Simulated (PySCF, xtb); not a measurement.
B(Cl)(OH)2(NH3) (BClH₅NO₂), SMILES N.OB(O)Cl (of its parts, which are bonded in the computed structure), neutral, multiplicity 1. The values are those of a single conformer.

Harmonic wavenumbers (cm⁻¹) from GFN2-xTB (xtb) at its own minimum, in rising order: 63, 140, 191, 217, 269, 308, 341, 361, 491, 511, 584, 614, 871, 916, 1122, 1151, 1166, 1486, 1502, 3423, 3461, 3463, 3641, 3646.

Problem. What does PySCF with PBE-D3(BJ)/def2-SVP give at its own minimum? (An estimate is asked for; the answer gives what the named calculation found.)

Solution. 99, 209, 250, 284, 324, 344, 366, 450, 527, 626, 788, 812, 931, 1044, 1121, 1228, 1278, 1536, 1555, 3367, 3497, 3513, 3765, 3775. Paired by order, the mean absolute difference is 78 cm⁻¹ and the zero-point energies are 42.8 and 45.3 kcal/mol.
